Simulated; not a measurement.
Start from `[F][SnH2][CH2]Cl` and change one atom or group to get `F[SiH2][CH2][SnH2][F]`.

PBE0-D4/def2-TZVP geometries, multiplicity 1. Each molecule was computed in one conformer, which needn't be the lowest.

Elements past krypton have def2 core potentials.

| property | `[F][SnH2][CH2]Cl` |
| --- | --- |
| HOMO energy (PBE/def2-TZVPP) / eV | -6.83 |
| size of the dipole moment (B3LYP/def2-TZVPP) / D | 1.17 |
| HOMO energy (PBE0/def2-TZVPP) / eV | -8.12 |
| HOMO energy (B3LYP/def2-TZVPP) / eV | -7.90 |
| HOMO–LUMO gap (PBE0/def2-TZVPP) / eV | 7.39 |
| LUMO energy (PBE0/def2-TZVPP) / eV | -0.73 |

(1) What does the change do to each property? (Estimate.)

Answers

(1) The program gave:
| property | `F[SiH2][CH2][SnH2][F]` | shift |
| --- | --- | --- |
| HOMO energy (PBE/def2-TZVPP) / eV | -7.50 | -0.67 |
| size of the dipole moment (B3LYP/def2-TZVPP) / D | 3.27 | 2.10 |
| HOMO energy (PBE0/def2-TZVPP) / eV | -8.82 | -0.70 |
| HOMO energy (B3LYP/def2-TZVPP) / eV | -8.59 | -0.69 |
| HOMO–LUMO gap (PBE0/def2-TZVPP) / eV | 7.98 | 0.59 |
| LUMO energy (PBE0/def2-TZVPP) / eV | -0.84 | -0.11 |

With PBE0 the HOMO falls by 0.70 eV and the LUMO falls by 0.11 eV, so the gap widens by about 0.59 eV. PBE moves the HOMO by -0.67 eV and ωB97M-V by -0.67 eV. Dipoles are sizes alone; their direction can turn.

B3LYP here is the variant with VWN-RPA as its local correlation; programs differ in this.

Positive LUMOs are unbound, so they and the gaps depend on the basis.

Wall times of runs on species here (8 atoms): B97M-V/def2-TZVPP single point, 3 s; PBE0-D4/def2-TZVP vibrational analysis, 51 s. They ran on 4 threads of Intel Xeon 6975P-C. The hosts were shared, so the times are rough. The program was a development build.
